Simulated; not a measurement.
Polarisabilities and homonuclear dispersion coefficients (atomic units). Calculated with a radial shooting solver on a logarithmic mesh with Libxc functionals: scalar-relativistic Kohn-Sham, PBE, spin-polarised, spherical densities, finite nucleus; open shells are filled with parallel spins first (spin-orbit coupling, left out, can overturn this in heavy ions); Fermi nuclear charge, rms radius of each element as measured or else 0.836 A^(1/3) + 0.57 fm. Response by self-consistent Sternheimer equations with the Hartree and adiabatic LDA kernel, the relativistic mass of each level held fixed and spin-orbit coupling left out. For heavy and open-shell atoms this level of theory can miss by tens of per cent. "Uncoupled" leaves out the induced potential. Quadrupole and octupole values are given only where no p, d or f shell is open.

species      configuration  alpha1 (bohr^3)  alpha1, uncoupled  alpha2 (bohr^5)  alpha3 (bohr^7)     C6     C8  recommended alpha1
Zr+           [Kr] 4d2 5s1            55.05              83.42                -                -  461.9      -                   -
In       [Kr] 4d10 5s2 5p1            80.74              112.6                -                -  814.7      -            65 +/- 4
Sc3+                  [Ar]            2.154              3.411            3.624            12.94  5.701  56.17                   -
Te3+     [Kr] 4d10 5s2 5p1            10.34              18.20                -                -  54.86      -                   -
F             [He] 2s2 2p5            4.286              4.966                -                -  11.52      -       3.74 +/- 0.08
Ti            [Ar] 3d2 4s2            99.01              188.8                -                -   1129      -           87 +/- 10

Recommended values: Schwerdtfeger and Nagle, table of static dipole polarisabilities (2023 update), measured or computed.

Timing: 6 timed runs behind this took 0.61 to 2.6 s of wall time each (median 1.7 s), on one thread (processor not recorded).
